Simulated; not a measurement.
I I, 53 electrons, occupied as [Kr] 4d10 5s2 5p5 (the NIST ground configuration). Method: scalar-relativistic Kohn-Sham, exchange-only LDA, spin-unpolarised, spherical densities, finite nucleus; Fermi nuclear charge, rms radius 4.75 fm; computed with a radial shooting solver on a logarithmic mesh with Libxc functionals.

Radial electron density D(r) = 4 pi r^2 rho(r):

```
   r/bohr * D(r) (the largest magnitude, 89.1, reaches the edge; | marks zero)
 0.001558 |  *
  0.00218 |   *
 0.003051 |       *
 0.004236 |           *
 0.005927 |                  *
 0.008228 |                          *
  0.01151 |                                   *
  0.01598 |                                         *
  0.02237 |                                         *
   0.0313 |                                     *
  0.04345 |                                     *
   0.0608 |                                               *
   0.0844 |                                                      *
   0.1181 |                                             *
   0.1653 |                                      *
   0.2294 |                                             *
    0.321 |                                   *
   0.4457 |                *
   0.6236 |                *
   0.8727 |             *
    1.211 |     *
    1.695 |  *
    2.353 | *
    3.293 |*
    4.571 *
    6.397 *
    8.951 *
```

D(r) has 4 maxima, at r = 0.0191, 0.0844, 0.243, 0.698 bohr, and minima at 0.0370, 0.160, 0.511 bohr, inside which lie 1.98, 11.21, 28.98 electrons.

Time and hardware: the run behind this needed 0.11 s of wall time on one thread (processor not recorded).
